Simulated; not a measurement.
Reaction (redistribution): `[BH2][GaH][O]C` + `C=N[SiH](C)O` → `B[SiH](C)N=C` + `C[O][GaH][OH]`

Program: an electronic-structure code. Geometries: PBE0-D4/def2-TZVP. ΔE: electronic, gas phase. CBS: MP2 limit from def2 TZ/QZ plus the TZ coupled-cluster correction, frozen cores. DFT in def2-TZVPP. For Ga outer-core shells are correlated without core-valence functions, which leaves a few kJ/mol of doubt a bond. Scalar relativity is left out up to krypton. Each species was taken in one conformer, which may not be the lowest.

| level | ΔE (kJ/mol) |
| --- | --- |
| PBE | 49.9 |
| HF/def2-TZVPP | 62.2 |

Task: What does CCSD(T)/CBS give? (An estimate is asked.)

Result: the program gave: +57.1 kJ/mol. The listed levels differ from it by -7.2, 5.1 kJ/mol.

Largest T1 diagnostic among the species: 0.015.

From PBE to PBE0 (25 % exact exchange), in def2-TZVPP and without D4, ΔE moves by +4.6 kJ/mol. In def2-TZVPP, CCSD(T) changes the Hartree–Fock value by −9.3 kJ/mol (the triples alone add −2.2 kJ/mol) and MP2 changes it by −9.7 kJ/mol.

CCSD(T)/CBS has its own doubt, a few kJ/mol and more with outer-core shells, so smaller differences from it don't rank the levels.

Wall times of runs on species here: PBE0-D4/def2-TZVP vibrational analysis (3 runs), 94 s to 2.4 min each. They ran on 2 to 4 threads of various AMD EPYC, Arm Neoverse and Intel Xeon processors, plus one NVIDIA H100 GPU for one of the runs. Shared hosts and GPUs; development build.
